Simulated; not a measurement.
Coupled-cluster run, C2H2BF (`FC1=CB1`).

```yaml
crystal:
  periodic: [false, false, false]
  atoms:
    - {symbol: F, position_ang: [-0.466749, -1.909638, 0.597739]}
    - {symbol: C, position_ang: [-0.243094, -0.671099, 0.232050]}
    - {symbol: C, position_ang: [0.748344, 0.061567, -0.278068]}
    - {symbol: B, position_ang: [-0.547483, 0.736440, 0.007430]}
    - {symbol: H, position_ang: [1.773224, 0.012451, -0.617036]}
    - {symbol: H, position_ang: [-1.222141, 1.706081, 0.011685]}
basis:
  gaussian: {orbitals: def2-TZVPP}
correlation: {method: ccsd_t}
output: {orbitals: {seedname: orbitals}}
```

```sh
$ dft run in.yaml --threads 2 --pin off --events-out ev --progress --plain --max-ram 4352MiB
```

Output of the program, abridged:

```
Functional definition: HF
  name "HF"
  cite "Fock, Z. Phys. 61, 126 (1930) doi:10.1007/BF01340294"
  parent pbe
  exchange = exact_x
  correlation = 0
943 factors; integrals over basis functions are off by at most 1.2e-3 eV
mean field evaluation 1: about -5468.1885 eV, gradient 2.9e1 eV
mean field evaluation 2: about -5468.1945 eV, gradient 2.9e1 eV
mean field evaluation 4: about -5470.3317 eV, gradient 3.1e0 eV
mean field evaluation 8: about -5470.3700 eV, gradient 4.0e-4 eV
mean field -5470.37000665 eV, -201.0323897945 hartree, gradient 3.0e-6 eV, S^2 0.000000; 0 other end points of the search recorded, 0 dependent functions left out
4 core orbitals not correlated: weight in the atoms' cores, before any rotation towards them, 1.000 or more for the frozen orbitals, at most 0.000 for the correlated occupied ones
reference -5470.37000665 eV, -201.0323897945 hartree; 10, 10 occupied and 138, 138 virtual orbitals, 943 factors
second order -17.40449174 eV of doubles, -0.00000000 eV of singles
cycle   1  -17.38264567 eV  change    2.2e-2 eV  update   9.0e-2
cycle   2  -17.78789210 eV  change   -4.1e-1 eV  update   2.7e-2
cycle   3  -17.87937850 eV  change   -9.1e-2 eV  update   1.3e-2
cycle   4  -17.87147323 eV  change    7.9e-3 eV  update   3.2e-3
cycle   5  -17.87032679 eV  change    1.1e-3 eV  update   1.5e-3
cycle   6  -17.87101842 eV  change   -6.9e-4 eV  update   4.8e-4
cycle   7  -17.87089858 eV  change    1.2e-4 eV  update   1.9e-4
cycle   8  -17.87082728 eV  change    7.1e-5 eV  update   5.7e-5
cycle   9  -17.87083959 eV  change   -1.2e-5 eV  update   2.0e-5
perturbative correction -0.76200544 eV, -0.0280031835 hartree
Total energy: -5489.00285169 eV, -201.7171342198 hartree
```

Run time 6.5 s (2 threads of an AMD EPYC 9R45 on a shared host); peak host memory 1.1 GiB.

Correlation energy per correlated electron: -0.932 eV. T1 diagnostic: 0.0125.
